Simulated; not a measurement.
All-electron atom: the radium ion Ra23+ in [Kr] 4d10 4f14 5s2 5p3 (the NIST ground configuration). Calculated with a radial shooting solver on a logarithmic mesh with Libxc functionals: Dirac Kohn-Sham, BLYP, spin-unpolarised, spherical densities, finite nucleus; open shells fill j = l - 1/2 first; Fermi nuclear charge, rms radius 5.7211 fm.

Normalised radial functions P(r) = r R(r) (large component), r in bohr:

```
   r/bohr * 5p1/2, o 5d3/2 (the largest magnitude, 1.36, reaches the edge; | marks zero, & curves that meet)
 0.000973                             &
 0.001267                             o*
 0.001663                             o*
 0.002165                             o*
  0.00282                             o*
 0.003701                             o *
 0.004819                             o *
 0.006326                             o  *
 0.008237                             o   *
  0.01073                             o    *
  0.01408                             |o    *
  0.01833                             |o      *
  0.02406                             | o      *
  0.03133                             |  o    *
   0.0408                             |    o*
  0.05355                             |*      o
  0.06973                        *    |         o
  0.09153                  *          |          o
   0.1192                  *          |        o
   0.1552                          *  |o
   0.2037                    o        |         *
   0.2652              o              |                *
   0.3482                 o           |        *
   0.4533                   *         | o
   0.5903   *                         |                  o
   0.7748  *                          |                          o
    1.009             *               |                    o
    1.324                        *    |        o
    1.724                            *| o
    2.245                             &
```

5p1/2: eigenvalue -676.69 eV, 3 radial nodes at r = 0.0565, 0.167, 0.400 bohr, <r> = 0.703 bohr, 90 % of the charge inside 0.988 bohr. 5d3/2 (empty): eigenvalue -535.45 eV, 2 radial nodes at r = 0.162, 0.441 bohr, <r> = 0.804 bohr, 90 % of the charge inside 1.14 bohr.

The calculation behind this needed 0.12 s (wall time) on one thread (processor not recorded).
